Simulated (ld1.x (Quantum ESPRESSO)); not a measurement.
## PBE TM dataset for dysprosium (Dy), scalar-relativistic all-electron reference.

Dy, norm-conserving Troullier–Martins (Kleinman–Bylander form), made with ld1.x (Quantum ESPRESSO) 7.5 (PBE, scalar-relativistic). Core [Kr] 4d10, reference 4f10 5s2 5p6 5d0 6s1.75 6p0 (charge +0.25). Waves: 5s (bound): rc 1.60 bohr; 5p (bound): rc 2.00 bohr; 5d (bound, empty): rc 3.40 bohr; 4f (bound): rc 0.65 bohr. Local part: all-electron potential smoothed inside 2.90 bohr (lloc = -2). Core correction: a·sin(br)/r model core, default radius (core density twice the valence density).

Occupied shells without a wave of their own: 6s. They enter only through the test configuration that unscreens the potential, and ld1.x also counts them in the model core charge.

All-electron outer shells of the reference configuration (PBE, scalar-relativistic, ld1.x):

```csv
shell,level (eV),outermost node (bohr),outermost maximum (bohr)
4p,-293.08,0.28,0.51
4d,-154.50,0.26,0.53
5s,-50.42,0.63,1.16
5p,-26.85,0.67,1.33
6s,-4.95,1.57,3.40
4f,-4.60,–,0.54
5d,-2.48,0.76,2.09
6p,-2.15,1.92,4.59
```

(1) Is a potential produced?

Answers

(1) No. ld1.x (Quantum ESPRESSO) 7.5 stopped with "run_pseudo: Errors in PS-KS equation": the pseudo-atom solver did not find the valence states with the expected number of nodes, which is the usual sign of a ghost state. Before that it printed "Warning: n=4, l=3 expected 0 nodes, found 1".

Time and hardware: the run behind this lasted 0.66 s of wall time on one thread (processor not recorded).
